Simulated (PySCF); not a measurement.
C$_{4}$H$_{10}$B (SMILES CC[B]CC), doublet, at a GFN2-xTB geometry. Base run: PySCF with DF-B3LYP/def2-SVP.

The PySCF input:
```python
from pyscf import gto, scf, dft

mol = gto.Mole()
mol.atom = '''
    C     2.552120   -0.078438   -0.015442
    C     1.056552   -0.002881   -0.347980
    B     0.041569   -0.025485    0.839274
    C    -1.517324    0.028062    0.736902
    C    -2.106100    0.061468   -0.685496
    H     2.845918    0.757738    0.615214
    H     2.778452   -0.999770    0.516701
    H     3.156445   -0.050986   -0.921242
    H     0.882517    0.911040   -0.929898
    H     0.816021   -0.830730   -1.026792
    H    -1.885611    0.907746    1.276589
    H    -1.956834   -0.825250    1.264952
    H    -1.815928   -0.828621   -1.239341
    H    -1.746422    0.933095   -1.227699
    H    -3.193892    0.103899   -0.652755
'''
mol.basis = 'def2-svp'
mol.charge = 0
mol.spin = 1
mol.verbose = 4
mol.build()

mf = dft.UKS(mol)
mf.xc = 'b3lyp'
mf = mf.density_fit(auxbasis='def2-universal-jkfit')
mf.kernel()
mf.analyze()
```

The base run was repeated with changes; each row names its change, and settings that it needs were set with it.

```
change               basis functions      E (Eh)  HOMO (eV)  dipole (D)  core-seconds (rough)
-------------------  ---------------  ----------  ---------  ----------  --------------------
base                             120  -183.09369      -4.71        1.06                    30
basis = 6-31G                     65  -183.18496      -4.40        0.86                    20
basis = 3-21G                     65  -182.23292      -4.45        0.96                    10
basis = LANL2DZ                   65  -183.20021      -4.54        1.26                    20
basis = 6-31G*                    90  -183.22170      -4.43        0.83                    20
basis = 6-31+G*                  110  -183.23084      -4.75        1.08                    30
basis = pcseg-1                  120  -183.19630      -4.78        1.03                    30
basis = cc-pVDZ                  120  -183.23001      -4.66        1.03                    20
basis = 6-31G**                  120  -183.23657      -4.44        0.83                    30
basis = pc-1                     120  -183.19937      -4.78        1.03                    30
basis = 6-311++G**               180  -183.28195      -4.81        1.09                    40
basis = def2-SVPD                180  -183.10640      -4.82        1.07                    40
basis = aug-pcseg-1              205  -183.20229      -4.82        1.07                    60
```

Totals compare only among sets that treat the same electrons; sets with core potentials leave the core out.

Open shells are given as the SCF converged; they aren't shown to be the lowest states, and a large step between rows can be another state.
